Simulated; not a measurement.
Program: an electronic-structure code. Geometries: PBE0-D4/def2-TZVP. ΔE: electronic, gas phase. CBS: MP2 limit from def2 TZ/QZ plus the TZ coupled-cluster correction, frozen cores. DFT in def2-TZVPP. def2 core potentials past Kr. For Te outer-core shells are correlated without core-valence functions, which leaves a few kJ/mol of doubt a bond. Each species was taken in one conformer, which may not be the lowest.

Reaction (redistribution): `CO[SiH](C)N` + `C[Si](O)(F)[TeH]` → `C[SiH](N)[TeH]` + `CO[Si](C)(O)F`

`CO[SiH](C)N`:

Cartesian coordinates in Å:
```
C 0.481 1.919 0.392
O -0.064 1.253 -0.718
Si -0.489 -0.341 -0.698
C 0.995 -1.421 -0.379
N -1.659 -0.745 0.482
H 1.500 1.577 0.608
H -0.130 1.775 1.292
H 0.520 2.988 0.172
H -1.063 -0.529 -2.052
H 1.806 -1.172 -1.067
H 0.744 -2.476 -0.515
H 1.372 -1.294 0.640
H -2.597 -0.382 0.473
H -1.417 -1.152 1.368
```

`C[Si](O)(F)[TeH]`:

Cartesian coordinates in Å:
```
C 1.287 0.698 -0.100
Si -0.263 -0.221 0.287
O -0.981 0.534 1.544
F 0.114 -1.726 0.671
Te -1.919 -0.377 -1.581
H 1.055 1.724 -0.392
H 1.821 0.218 -0.922
H 1.937 0.720 0.778
H -1.837 0.209 1.829
H -1.214 -1.778 -2.114
```

`C[SiH](N)[TeH]`:

Z-matrix (Å, degrees):
```
C
Si 1 1.862
H 1 1.092 2 110.9
H 1 1.095 2 110.7 3 -120.7
H 1 1.092 2 110.2 3 119.9
N 2 1.714 1 107.8 3 58.5
Te 2 2.507 1 113.7 3 -57.5
H 2 1.492 1 109.2 3 -174.4
H 6 1.007 2 120.6 1 33.5
H 6 1.006 2 121.2 1 -176.4
H 7 1.657 2 91.7 1 -98.6
```

`CO[Si](C)(O)F`:

Cartesian coordinates in Å:
```
C -0.128 -1.376 -1.492
O -0.409 -1.110 -0.136
Si -0.476 0.371 0.539
C 1.149 1.217 0.709
O -1.148 0.214 2.011
F -1.407 1.268 -0.406
H 0.913 -1.138 -1.736
H -0.287 -2.440 -1.671
H -0.785 -0.807 -2.156
H 1.023 2.197 1.173
H 1.826 0.628 1.329
H 1.615 1.365 -0.268
H -1.886 -0.390 2.104
```

Q: Is it downhill or uphill in electronic energy at CCSD(T)/CBS, and by how much? (An estimate is asked.)

A: Computed: Downhill: ΔE = -0.18 eV.

Q: What do these levels give: r2SCAN-D4, PBE, SCS-MP2/def2-TZVPP, HF/def2-QZVPP, MP2/def2-QZVPP, HF/CBS(def2)? (Estimate.)

A: Computed: r2SCAN-D4 -0.16, PBE -0.13, SCS-MP2/def2-TZVPP -0.18, HF/def2-QZVPP -0.24, MP2/def2-QZVPP -0.17, HF/CBS(def2) -0.24 eV.

Largest T1 diagnostic among the species: 0.011.

In def2-TZVPP, CCSD(T) changes the Hartree–Fock value by +0.06 eV (the triples alone add +0.01 eV) and MP2 changes it by +0.07 eV. From PBE to PBE0 (25 % exact exchange), in def2-TZVPP and without D4, ΔE moves by −0.04 eV.

Wall-clock times of runs on species here (10 to 14 atoms): PBE0-D4/def2-TZVPP single point (4 runs), 1.9 to 2.8 s each on 2 to 4 threads, plus one NVIDIA H100 GPU for 2 of the runs; r2SCAN-D4/def2-TZVPP single point (4 runs), 2.7 to 3.9 s each on 2 to 4 threads, plus one NVIDIA H100 GPU for 2 of the runs; MP2/def2-QZVPP single point (4 runs), 3.8 to 17 s each on 2 to 4 threads, plus one NVIDIA H100 GPU for 2 of the runs; PBE0-D4/def2-TZVP relaxation (4 runs), 18 to 40 s each on 2 to 4 threads, plus one NVIDIA H100 GPU for 2 of the runs; CCSD(T)/def2-TZVPP single point (4 runs), 3.7 s to 3.1 min each on 2 to 4 threads, plus one NVIDIA H100 GPU for 2 of the runs. They ran on various AMD EPYC and Arm Neoverse processors. The hosts and some GPUs were shared, and the program was a development build.
